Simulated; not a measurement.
All-electron atom: the astatine ion At67+ in [Ar] (the NIST ground configuration).

Method: Dirac Kohn-Sham, PBE, spin-unpolarised, spherical densities, point nucleus; computed with a radial shooting solver on a logarithmic mesh with Libxc functionals.

Energy parts (hartree):
part                       energy
total                 -17778.9710
kinetic                21786.2835
electron-nucleus      -41139.4733
Hartree                 1790.1586
exchange-correlation    -215.9398

Orbitals (lengths in bohr, moments of r in powers of bohr; <r^-3> diverges for s and p1/2):
[
 {"orbital": "1s1/2", "occ.": "2", "eigenvalue (hartree)": "-3721.084", "<1/r>": "107.4", "<r^2>": "0.0003247", "<r^-3>": "-"},
 {"orbital": "2s1/2", "occ.": "2", "eigenvalue (hartree)": "-833.9070", "<1/r>": "26.96", "<r^2>": "0.004765", "<r^-3>": "-"},
 {"orbital": "2p1/2", "occ.": "2", "eigenvalue (hartree)": "-811.2647", "<1/r>": "26.81", "<r^2>": "0.003331", "<r^-3>": "-"},
 {"orbital": "2p3/2", "occ.": "4", "eigenvalue (hartree)": "-714.1776", "<1/r>": "20.98", "<r^2>": "0.004457", "<r^-3>": "27070"},
 {"orbital": "3s1/2", "occ.": "2", "eigenvalue (hartree)": "-327.1198", "<1/r>": "10.57", "<r^2>": "0.02768", "<r^-3>": "-"},
 {"orbital": "3p1/2", "occ.": "2", "eigenvalue (hartree)": "-318.5227", "<1/r>": "10.47", "<r^2>": "0.02466", "<r^-3>": "-"},
 {"orbital": "3p3/2", "occ.": "4", "eigenvalue (hartree)": "-293.0292", "<1/r>": "8.888", "<r^2>": "0.02938", "<r^-3>": "7652"},
 {"orbital": "3d3/2", "occ.": "0", "eigenvalue (hartree)": "-281.7104", "<1/r>": "8.750", "<r^2>": "0.02139", "<r^-3>": "1386"},
 {"orbital": "3d5/2", "occ.": "0", "eigenvalue (hartree)": "-275.9730", "<1/r>": "8.406", "<r^2>": "0.02262", "<r^-3>": "1115"},
 {"orbital": "4s1/2", "occ.": "0", "eigenvalue (hartree)": "-171.5421", "<1/r>": "5.452", "<r^2>": "0.09758", "<r^-3>": "-"}
]

The highest occupied level is 3p3/2 at -7973.7 eV. The density falls to 0.001 e/bohr^3 at r = 0.50 bohr.

The calculation behind this took 0.1 s on one thread (processor not recorded).
